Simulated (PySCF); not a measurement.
Someone meant to run PySCF with CASSCF(6,4)/STO-3G on C2H9AlN2O (SMILES C[N](C)[Al]([NH2])[OH]), singlet, at a GFN2-xTB geometry (such geometries of metal compounds can be far from the true shape).

PySCF was given this input:
```python
from pyscf import gto, scf, mcscf
import numpy

mol = gto.Mole()
mol.atom = '''
    Al   -0.474606   -0.182649   -0.609359
    O    -0.863990   -1.739344   -0.955922
    H    -1.036614   -2.659264   -1.083733
    N    -1.122285    1.135197   -1.613737
    H    -1.729113    0.954591   -2.399934
    H    -0.969499    2.126794   -1.527196
    N     0.608100    0.179373    0.788566
    C     1.194575   -0.814634    1.661909
    C     0.988797    1.523942    1.157202
    H     2.291563   -0.771540    1.632402
    H     0.880299   -0.663119    2.703202
    H     0.876704   -1.806373    1.343440
    H     0.665812    1.762982    2.179253
    H     2.077914    1.656678    1.110194
    H     0.523790    2.230596    0.472949
'''
mol.basis = 'sto-3g'
mol.charge = 0
mol.spin = 0
mol.verbose = 4
mol.build()

mf = scf.RHF(mol)
mf.kernel()
mc = mcscf.CASSCF(mf, 4, 7)
mc.fix_spin_(ss=0.0)
mc.kernel()
occ = numpy.linalg.eigvalsh(mc.fcisolver.make_rdm1(mc.ci, mc.ncas, mc.nelecas))[::-1]
ss = mc.fcisolver.spin_square(mc.ci, mc.ncas, mc.nelecas)[0]
print('natural occupations', occ.round(4), ' <S^2>', round(ss, 4))
```

It wrote (shortened):

```
ecp = {}

******** <class 'pyscf.scf.hf.RHF'> ********
method = RHF
initial guess = minao
damping factor = 0
level_shift factor = 0
DIIS = <class 'pyscf.scf.diis.CDIIS'>
diis_start_cycle = 1
diis_space = 8
diis_damp = 0
SCF conv_tol = 1e-09
SCF conv_tol_grad = None
SCF max_cycles = 50
direct_scf = True
direct_scf_tol = 1e-13
Set gradient conv threshold to 3.16228e-05
Initial guess from minao.
init E= -501.033785729115
  HOMO = -0.222781155402264  LUMO = 0.0925253187973037  gap/eV = 8.57993
cycle= 1 E= -500.330911711801  delta_E= 0.703  |g|= 0.617  |ddm|= 4.66
  HOMO = -0.150682629812052  LUMO = 0.454521653113257  gap/eV = 16.46845
cycle= 2 E= -500.458061215932  delta_E= -0.127  |g|= 0.126  |ddm|= 0.967
  HOMO = -0.233067578686596  LUMO = 0.408457474104384  gap/eV = 17.45679
cycle= 3 E= -500.463650991349  delta_E= -0.00559  |g|= 0.0257  |ddm|= 0.197
  HOMO = -0.230721022005445  LUMO = 0.403123630763004  gap/eV = 17.24779
cycle= 4 E= -500.463948472287  delta_E= -0.000297  |g|= 0.00422  |ddm|= 0.0497
  HOMO = -0.233187910148748  LUMO = 0.403462643194866  gap/eV = 17.32414
cycle= 5 E= -500.463957220838  delta_E= -8.75e-06  |g|= 0.00106  |ddm|= 0.00926
  HOMO = -0.232728272658082  LUMO = 0.403709151211969  gap/eV = 17.31834
cycle= 6 E= -500.46395772901  delta_E= -5.08e-07  |g|= 0.000235  |ddm|= 0.0018
  HOMO = -0.232803491561959  LUMO = 0.40366089877627  gap/eV = 17.31908
cycle= 7 E= -500.463957768003  delta_E= -3.9e-08  |g|= 3.45e-05  |ddm|= 0.000673
  HOMO = -0.232800933643294  LUMO = 0.403650933261985  gap/eV = 17.31874
cycle= 8 E= -500.463957768705  delta_E= -7.02e-10  |g|= 7.33e-06  |ddm|= 8.38e-05
  HOMO = -0.232800790455583  LUMO = 0.403650919793382  gap/eV = 17.31873
Extra cycle  E= -500.463957768737  delta_E= -3.22e-11  |g|= 2.61e-06  |ddm|= 1.66e-05
converged SCF energy = -500.463957768737
Traceback (most recent call last):
  File "input.py", line 32, in <module>
  File "site-packages/pyscf/mcscf/mc1step.py", line 870, in kernel
  File "site-packages/pyscf/mcscf/casci.py", line 875, in check_sanity
  File "site-packages/pyscf/mcscf/casci.py", line 825, in ncore
AssertionError
```

What went wrong, and how is it mended?

The active electrons leave an odd number for the core. The run stops with an error: `AssertionError`. Mend: 6 active electrons.
```diff
 mf.kernel()
-mc = mcscf.CASSCF(mf, 4, 7)
+mc = mcscf.CASSCF(mf, 4, 6)
 mc.fix_spin_(ss=0.0)
```
The mended run converges to -500.47371 Eh.
